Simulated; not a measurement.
Species: Hg X. Configuration: [Kr] 4d10 4f14 5s1.75 5p6 5d3 6s0.25 (fractional occupations, a model configuration). All-electron calculation, Dirac Kohn-Sham, PBE, spin-unpolarised, spherical densities, finite nucleus; open shells fill j = l - 1/2 first; Fermi nuclear charge, rms radius 5.4648 fm. Program: a radial shooting solver on a logarithmic mesh with Libxc functionals.

Normalised radial functions P(r) = r R(r) (large component), r in bohr:

| r | 5d3/2 |
|---|---|
| 0.00229 | 0.0002 |
| 0.002645 | 0.0003 |
| 0.003055 | 0.0004 |
| 0.003528 | 0.0005 |
| 0.004074 | 0.0007 |
| 0.004705 | 0.0010 |
| 0.005434 | 0.0014 |
| 0.006225 | 0.0020 |
| 0.00719 | 0.0028 |
| 0.008303 | 0.0040 |
| 0.009589 | 0.0057 |
| 0.01107 | 0.0081 |
| 0.01279 | 0.0115 |
| 0.01477 | 0.0162 |
| 0.01706 | 0.0227 |
| 0.0197 | 0.0316 |
| 0.02275 | 0.0438 |
| 0.02628 | 0.0599 |
| 0.03035 | 0.0810 |
| 0.03505 | 0.1080 |
| 0.04047 | 0.1414 |
| 0.04674 | 0.1814 |
| 0.05398 | 0.2271 |
| 0.06234 | 0.2759 |
| 0.072 | 0.3233 |
| 0.08315 | 0.3626 |
| 0.09603 | 0.3844 |
| 0.1109 | 0.3778 |
| 0.1281 | 0.3323 |
| 0.1479 | 0.2406 |
| 0.1708 | 0.1021 |
| 0.1973 | -0.0729 |
| 0.2278 | -0.2619 |
| 0.2631 | -0.4316 |
| 0.3039 | -0.5434 |
| 0.3509 | -0.5624 |
| 0.4053 | -0.4684 |
| 0.4681 | -0.2633 |
| 0.5406 | 0.0268 |
| 0.6193 | 0.3385 |
| 0.7153 | 0.6562 |
| 0.826 | 0.9084 |
| 0.954 | 1.0538 |
| 1.102 | 1.0730 |
| 1.272 | 0.9745 |
| 1.469 | 0.7921 |
| 1.697 | 0.5744 |
| 1.96 | 0.3684 |
| 2.263 | 0.2058 |
| 2.614 | 0.0982 |
| 3.019 | 0.0390 |
| 3.486 | 0.0126 |
| 4.026 | 0.0032 |
| 4.65 | 0.0006 |
| 5.37 | 0.0001 |

5d3/2: eigenvalue -145.62 eV, 2 radial nodes at r = 0.186, 0.534 bohr, <r> = 1.16 bohr, 90 % of the charge inside 1.68 bohr.

The run behind this needed 0.1 s of wall time on one thread (processor not recorded).
